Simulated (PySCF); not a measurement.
## Magnetisability: `InChI=1S/C6H6OP2/c1-5-3-8-6(2-7)9-4-5/h2-4H,1H3`

Geometry (Å), atoms numbered from 1 in this order:
```xyz
15

C    -2.5443    0.5742   -0.0026
C    -1.0826    0.2257    0.0080
C    -0.4074    0.2409   -1.2041
P     1.2564   -0.0802   -1.5614
C     1.9095   -0.4386    0.0273
C     3.3298   -0.7430   -0.0236
O     3.9689   -0.7313   -1.0499
P     1.1436   -0.4743    1.5953
C    -0.4962   -0.0629    1.2321
H    -2.6597    1.6554    0.0820
H    -3.0657    0.1137    0.8333
H    -3.0147    0.2585   -0.9310
H    -0.9995    0.4913   -2.0777
H     3.8010   -0.9897    0.9484
H    -1.1436   -0.0316    2.1021
```

The calculation used GIAO KT3/pcSseg-1 magnetisability, rotational g tensor and spin-rotation constants, non-relativistic, gas phase (PySCF 2.14.0). Geometry: GFN2-xTB.

(1) How diamagnetic is it, and how anisotropic?

(2) Split it along the inertial axes a, b, c into diamagnetic and paramagnetic parts about the centre of mass, with the quadrupole moment.

(3) And the rotational g tensor?

## Answers

(1) Isotropic -1335 × 10⁻³⁰ J/T², or -80.4 × 10⁻⁶ cm³/mol; principal values -2239, -936, -831 × 10⁻³⁰ J/T², anisotropy 1359 × 10⁻³⁰ J/T² (root of half the summed squared differences of the principal values). The susceptibility is in cgs units.

(2) 
```tsv
axis	χ (10⁻⁶ cm³/mol)	diamagnetic (10⁻⁶ cm³/mol)	paramagnetic (10⁻⁶ cm³/mol)	summed x² of all electrons (Å²)	quadrupole Θ (D Å)
a	-54.3	-594.7	540.3	326.5	-1.23
b	-52.1	-1451.2	1399.1	124.6	+1.18
c	-134.8	-1914.1	1779.3	15.5	+0.05
```
Anisotropies 2χaa − χbb − χcc = +78.3 and 2χbb − χaa − χcc = +85.0 × 10⁻⁶ cm³/mol. Θ is traceless in Buckingham's convention.

(3) 
| axis | rotational constant (GHz) | g | nuclear part | electronic part |
| --- | --- | --- | --- | --- |
| a | 2.3513 | -0.0702 | 0.5267 | -0.5969 |
| b | 0.8931 | -0.0282 | 0.5588 | -0.5870 |
| c | 0.6499 | +0.0049 | 0.5482 | -0.5432 |

Asymmetric top; isotopes 12C, 1H, 16O, 31P; no vibrational averaging.

Time and hardware: the PySCF run behind this (15 atoms in its input) took 65 s of wall time on one thread of Arm Neoverse V1, with a peak memory of 0.71 GiB. The host was shared, so the time is rough.
